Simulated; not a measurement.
def2 core potentials replace the inner electrons of In, Sb.

Cartesian coordinates (Å):
```xyz
50

In     0.7065    -2.6379    -1.0319
Sb    -0.9775    -4.1479     0.6879
Sb    -0.8285    -0.8285    -2.5367
Sb     2.4086    -0.8260     0.5988
In    -2.6253    -6.0925    -0.8205
In    -2.5328    -2.5328    -4.2259
In    -2.6824    -2.6824     2.3951
In    -2.6379     0.7065    -1.0319
In     0.7144     0.7144    -4.3819
In     0.8461     0.8461     2.2346
In     4.1457     0.7689    -0.9854
Sb    -4.0049    -4.0049    -2.2314
Sb    -4.1479    -0.9775     0.6879
Sb    -0.8267    -0.8267     3.7961
Sb    -0.8260     2.4086     0.5988
Sb     2.3609     2.3609    -2.4937
In    -6.0925    -2.6253    -0.8205
In     0.7689     4.1457    -0.9854
Sb     2.5017     2.5017     3.9450
Sb     5.5386     2.5322     0.9491
In     4.3762     4.3762     2.8071
Sb     2.5322     5.5386     0.9491
H      1.9380    -3.5796    -1.8396
H      0.1136    -4.9043     1.7905
H      3.4502    -1.5828     1.7521
H     -1.4691    -6.8864    -1.8540
H     -3.6205    -6.8154     0.4148
H     -1.3954    -3.6052    -5.0003
H     -3.6052    -1.3954    -5.0003
H     -3.4688    -3.4688     3.7388
H     -3.5796     1.9380    -1.8396
H      1.9576    -0.2652    -5.1057
H     -0.2652     1.9576    -5.1057
H      5.4901    -0.0039    -1.7816
H     -4.9853    -4.9853    -3.2598
H     -4.9043     0.1136     1.7905
H     -1.5455     0.2496     4.9340
H      0.2496    -1.5455     4.9340
H     -1.5828     3.4502     1.7521
H      3.4450     3.4450    -3.2901
H     -6.8864    -1.4691    -1.8540
H     -6.8154    -3.6205     0.4148
H     -0.0039     5.4901    -1.7816
H      1.5253     3.3269     5.0946
H      3.3269     1.5253     5.0946
H      6.7035     1.6623     1.8711
H      6.7022     3.5067     0.1364
H      5.3392     5.3392     3.8835
H      1.6623     6.7035     1.8711
H      3.5067     6.7022     0.1364
```
Charge 0, multiplicity 1.

**Question.** What total energy, dipole moment and vertical ionisation energy (Delta-SCF) does PBE-D3(BJ)/def2-SVP give?

**Answer.** 
| Item | Value |
|---|---|
| total energy | -4751.4086 Ha |
| dipole moment | 17.57 D |
| vertical ionisation energy (Delta-SCF) | 6.62 eV |
